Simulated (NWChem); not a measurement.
|  | SMILES | formula | geometry optimised at |
|---|---|---|---|
| A | [Cl][In] | InCl, singlet | PBE0/def2-SVP |
| B | [Ge]([SiH3])[SH] | GeSiH4S, singlet | PBE-D3(BJ)/def2-SVP |
| C | [Ge]=[Te] | GeTe, singlet | PBE-D3(BJ)/def2-SVP |
| D | [F][Ag] | AgF | PBE0-D3(BJ)/def2-TZVP |

Q: Rank by dipole moment, lowest first, as NWChem gives it at LDA (Slater exchange, VWN5)/def2-SVP; def2 core potentials past Kr. Flexible species stand in one conformer each, which need not be the lowest.

A: C (1.02 D), B (1.41 D), A (2.79 D), D (4.50 D)
